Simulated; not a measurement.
Reactions of `[CH3][Sn]([NH2])([F])[F]`.

Calculated with an electronic-structure code (gas phase, PBE0-D4/def2-TZVP geometries, no zero-point term in ΔE). CBS: MP2 limit from def2 TZ/QZ plus the TZ coupled-cluster correction, frozen cores. This one scheme is used for every species. Elements past krypton have def2 core potentials. For Br, Ga, Ge, Sn outer-core shells are correlated without core-valence functions, which leaves a few kJ/mol of doubt a bond. Scalar relativity is left out up to krypton. One conformer a species, not always the lowest.

```json
{"reaction": "`[CH3][Sn]([NH2])([F])[F]` + `[CH3][Ge]([SH])([Cl])[Cl]` → `[CH3][Sn]([F])([F])[SH]` + `[CH3][Ge]([NH2])([Cl])[Cl]`", "HF/CBS(def2) (eV)": "-0.32"}
{"reaction": "`[CH3][Sn]([NH2])([F])[F]` + HBr → `[CH3][Sn]([F])([F])[Br]` + NH₃", "HF/CBS(def2) (eV)": "-1.12"}
{"reaction": "`[CH3][Sn]([NH2])([F])[F]` + `OC(O)Br` → `[CH3][Sn]([F])([F])[Br]` + `NC(O)O`", "HF/CBS(def2) (eV)": "-1.43"}
{"reaction": "`[CH3][Sn]([NH2])([F])[F]` + `N[Si](O)(Cl)Br` → `[CH3][Sn]([F])([F])[Cl]` + `N[Si](N)(O)Br`", "HF/CBS(def2) (eV)": "-0.78"}
{"reaction": "`[CH3][Sn]([NH2])([F])[F]` + `C=N[SiH](F)F` → `[CH3][Sn]([F])([F])[F]` + `C=N[SiH](N)F`", "HF/CBS(def2) (eV)": "0.37"}
{"reaction": "`[CH3][Sn]([NH2])([F])[F]` + HCl → `[NH2][Sn]([F])([F])[Cl]` + CH₄", "HF/CBS(def2) (eV)": "-1.06"}
{"reaction": "`[CH3][Sn]([NH2])([F])[F]` + HCl → `[CH3][Sn]([F])([F])[Cl]` + NH₃", "HF/CBS(def2) (eV)": "-0.99"}
{"reaction": "`[CH3][Sn]([NH2])([F])[F]` + CH₄ → `[CH3][Sn]([CH3])([F])[F]` + NH₃", "HF/CBS(def2) (eV)": "0.21"}
{"reaction": "`[CH3][Sn]([NH2])([F])[F]` + `FC[S][GaH2]` → `[NH2][Sn]([F])([F])[F]` + `CC[S][GaH2]`", "HF/CBS(def2) (eV)": "-0.94"}
{"reaction": "`[CH3][Sn]([NH2])([F])[F]` → F₂ + `[CH3][Sn][NH2]`", "HF/CBS(def2) (eV)": "7.71"}
```

Q: Give the CCSD(T)/CBS values in the same order. (An estimate is asked.)

A: Computed: -0.22, -1.01, -1.19, -0.59, 0.40, -0.84, -0.85, 0.13, -0.91, 7.32 eV.

Largest T1 diagnostic: 0.016, for `[CH3][Sn][NH2]`.

Wall-clock times of runs on species here (2 to 11 atoms): PBE0-D4/def2-TZVP relaxation (24 runs), 0.65 s to 3.1 min each on 2 to 4 threads, plus one NVIDIA H100 GPU for 2 of the runs; PBE0-D4/def2-TZVP vibrational analysis (23 runs), 1.4 s to 2.6 min each on 2 to 4 threads, plus one NVIDIA H100 GPU for one of the runs. They ran on various AMD EPYC, Arm Neoverse and Intel Xeon processors (where recorded). Some hosts and some GPUs were shared with other jobs. The program was a development build.
